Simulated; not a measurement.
Reaction (SMILES): C=CCC(C)(C)C → [CH3] (CH3) + C=CC[C](C)C (the C-C bond at the site shown breaks; other sites are not compared here)
Structures are relaxed separately at B3LYP-D3(BJ)/def2-TZVP, one conformer each, not searched for the lowest.

Quantity: bond dissociation energy (electronic energy difference), in eV. Cores are frozen in the correlated levels unless marked. Open shells are spin-unrestricted. Spin-orbit coupling is left out. Non-relativistic. CBS(X,Y): correlation extrapolated as X^-3; Hartree-Fock from the larger set. [CCSD(T)-MP2]/basis is that difference in the basis named.

Level to compare with: RI-MP2/CBS(cc-pVTZ,cc-pVQZ)+[CCSD(T)-MP2]/cc-pVTZ, 4.08 eV. It is a level with limits of its own, and the differences hold the functionals' basis error too.

Task: Rank these functionals by how close they come to RI-MP2/CBS(cc-pVTZ,cc-pVQZ)+[CCSD(T)-MP2]/cc-pVTZ, closest first: B3LYP/def2-TZVPD; SVWN5/def2-TZVPD; CAM-B3LYP/def2-TZVPD.

Result: CAM-B3LYP/def2-TZVPD (range-separated hybrid, 3.68 eV, difference -0.40), SVWN5/def2-TZVPD (LDA, 4.60 eV, difference 0.52), B3LYP/def2-TZVPD (global hybrid, 3.50 eV, difference -0.58)
